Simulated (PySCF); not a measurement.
Compound: C7H13P.
Numbering: `[CH3:1][CH2:2][CH2:3][P:4]1[CH:5]=[C:6]1[CH2:7][CH3:8]`

Probes without a nucleus sit at each ring's centroid and 1 Å off its mean plane on both sides; NICS is minus the shielding there, NICSzz its component along the normal. Level: GIAO PBE0/pcSseg-1 (PySCF, non-relativistic, gas phase) on the GFN2-xTB geometry, one conformer.

Ring bond lengths (Å), with Mayer bond orders in brackets: P4–C5 1.836 (0.91), C5–C6 1.310 (1.69), C6–P4 1.840 (0.89).

Q: What do the NICS probes read (ppm)?

A: 
```
    ring                                                     type  NICS(0)  NICS(1), two faces  NICS(1)zz, two faces  rms pucker (Å)  centre to ring atoms, mean (Å)
P4–C5–C6  3-membered ring with P; formal bonds 1 double, 2 single    -25.4         -9.6 / -5.3         -19.4 / -12.5            0.00                            0.96
```

Q: What do they say, and how far can they be read as aromaticity?

A: 
- P4–C5–C6: mean NICS(1)zz -15.9 ppm, shielded. A hydrogen on C3, outside the ring, lies 1.55 Å from a NICS(1) probe. The two faces differ by 6.9 ppm, so no symmetry operation interchanges them. NICS(0) lies 18 ppm below the mean NICS(1).

Q: And the bond-length index? HOMA = 1 − mean of α(R − Ropt)² over the ring bonds, with Krygowski's 1993 parameters (CC: Ropt 1.388 Å, α 257.7 Å⁻²; CP: Ropt 1.698 Å, α 118.91 Å⁻²).

A: 
- P4–C5–C6: HOMA -1.08; the largest term is that of C6–P4, α(R − Ropt)² = 2.41.

Q: What field does 7.05 T along the ring normal induce along that normal at the second NICS(1) probe listed for ring P4–C5–C6, 1 Å off the ring?

A: NICSzz × B0 = -12.5 ppm × 7.05 T = -88 μT, against the applied field.

Q: What are the shieldings of the ring atoms and their hydrogens in the same run (means over atoms taken as equivalent)?

A: 
| atoms | environment | σ isotropic (ppm) |
| --- | --- | --- |
| P4 | phosphine phosphorus | 523.5 |
| C5 | alkene CH carbon | 60.8 |
| C6 | fully substituted alkene carbon | 35.3 |
| H on C5 | vinylic hydrogen | 23.88 |

The values belong to the conformer `[CH3:1][CH2:2][CH2:3][P:4]1[CH:5]=[C:6]1[CH2:7][CH3:8]`: C1–C2–C3–P4 -63°, C2–C3–P4–C5 113°, C5–C6–C7–C8 -10°.

Cost: the PBE0/pcSseg-1 NMR shielding run behind this (21 atoms in its input) took 47 s (wall time) on one thread (processor not recorded).
